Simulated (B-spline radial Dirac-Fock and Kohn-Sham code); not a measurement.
## Form factor and incoherent scattering function of Cm⁶⁰⁺

System: curium as Cm⁶⁰⁺, [Ar] 3d10 4s2 4p6.

The run's input, task.json:

```json
{"items": [{
  "Z": 96,
  "q": 60,
  "cfg": [[1, 0, 2], [2, 0, 2], [2, 1, 6], [3, 0, 2], [3, 1, 6], [3, 2, 10], [4, 0, 2], [4, 1, 6]],
  "A": 247,
  "rrms": 5.8153,
  "do": ["scatter"],
  "s": [0.0, 0.05, 0.1, 0.15, 0.2, 0.25, 0.3, 0.35, 0.4, 0.45, 0.5, 0.6, 0.7, 0.8, 0.9, 1.0, 1.1, 1.2, 1.4, 1.6, 1.8, 2.0, 2.5, 3.0, 3.5, 4.0, 5.0, 6.0],
  "pz": [0, 0.1, 0.15, 0.21, 0.31, 0.46, 0.68, 0.99, 1.5, 2.1, 3.1, 4.6, 6.7, 9.8, 14.0, 21.0, 31.0, 45.0, 66.0, 97.0, 140.0],
  "hv_scatter": [8047.8, 10000, 17479.3, 20000, 30000, 50000, 100000, 500000]
}]}
```

Command: `python xray_run.py task.json out`

Model: Dirac-Fock densities. Program: a radial atomic solver. f₀ is the Fourier transform of the spherical electron density, S the Waller-Hartree incoherent function, and s = sin θ/λ. The electron scattering factor follows from the Mott-Bethe formula f_e = 0.023934 Å⁻¹·(Z − f₀)/s².

| s (Å⁻¹) | f₀ | S | f_e (Å) |
| --- | --- | --- | --- |
| 0 | 36.000 | 0.000 | – |
| 0.05 | 35.979 | 0.021 | 574.613 |
| 0.1 | 35.918 | 0.082 | 143.801 |
| 0.15 | 35.816 | 0.184 | 64.020 |
| 0.2 | 35.673 | 0.325 | 36.096 |
| 0.25 | 35.492 | 0.503 | 23.171 |
| 0.3 | 35.273 | 0.716 | 16.149 |
| 0.35 | 35.017 | 0.963 | 11.915 |
| 0.4 | 34.725 | 1.240 | 9.166 |
| 0.45 | 34.401 | 1.544 | 7.281 |
| 0.5 | 34.044 | 1.873 | 5.931 |
| 0.6 | 33.245 | 2.592 | 4.172 |
| 0.7 | 32.346 | 3.374 | 3.109 |
| 0.8 | 31.365 | 4.197 | 2.417 |
| 0.9 | 30.321 | 5.042 | 1.941 |
| 1 | 29.235 | 5.895 | 1.598 |
| 1.1 | 28.124 | 6.744 | 1.343 |
| 1.2 | 27.005 | 7.582 | 1.147 |
| 1.4 | 24.804 | 9.207 | 0.869 |
| 1.6 | 22.724 | 10.748 | 0.685 |
| 1.8 | 20.823 | 12.193 | 0.555 |
| 2 | 19.125 | 13.531 | 0.460 |
| 2.5 | 15.699 | 16.374 | 0.308 |
| 3 | 13.114 | 18.625 | 0.220 |
| 3.5 | 11.013 | 20.546 | 0.166 |
| 4 | 9.260 | 22.269 | 0.130 |
| 5 | 6.776 | 25.191 | 0.085 |
| 6 | 5.466 | 27.450 | 0.060 |

f₀ starts at the number of electrons, 36, and has fallen to half at s ≈ 2.16 Å⁻¹. The sum of ⟨r²⟩ over the electrons is 1.117 bohr². For an ion f_e diverges as s goes to zero, because of the net charge.

Values without a named source are computed, but for edge energies of neutral atoms, which are taken from tables.
